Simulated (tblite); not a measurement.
Method: GFN2-xTB as coded in tblite; computed harmonic values from a numerical Hessian at the method's own geometry, unscaled. The method is semi-empirical: single wavenumbers can be off by several per cent or more. One conformer each. Open shells enter through the occupations alone, without spin polarisation, and single modes of such species can be off by tens of per cent. Thermal functions are those of the rigid rotor and harmonic oscillator, without mixing of conformers.

Task: Order these by their zero-point energy, highest first (kJ/mol).
A. `CC1=CC=C[N][C@H]1F` [radical]
B. `[N]=C[C@@H]1[C@@H](F)C12CC2` [radical]
C. `F[C]1[C-](F)COC1(F)F` [radical]
D. `C[C@H]1C(=[N])C(=CC1)F` [radical]

Result: D (301.4), A (298.8), B (295.9), C (142.8).

```csv
SMILES,atoms,mass (u),symmetry number,modes under 300 cm⁻¹,ZPE (kJ/mol),S translation (J/(mol K)),S rotation,S vibration,S spin,S,Cp
C[C@@H]1CC=C(F)C1=[N],15,112.06,1,5,301.4,167.7,117.2,77.2,5.8,367.9,125.9
CC1=CC=C[N][C@H]1F,15,112.06,1,4,298.8,167.7,116.8,74.5,5.8,364.7,124.3
[N]=C[C@@H]1[C@@H](F)C12CC2,15,112.06,1,5,295.9,167.7,119.1,78.2,5.8,370.7,127.6
F[C]1[C-](F)COC1(F)F,11,142.00,1,5,142.8,170.7,120.6,84.7,5.8,381.7,129.2
```

Entropies and Cp are for 298.15 K and 1 bar.

Time and hardware: 4 timed runs behind this (GFN2-xTB harmonic vibrations; inputs of 11 to 15 atoms) took 0.22 to 0.63 s of wall time each, on one thread of Arm Neoverse N1 or Arm Neoverse V2. The hosts were shared with other jobs, which can slow a run.
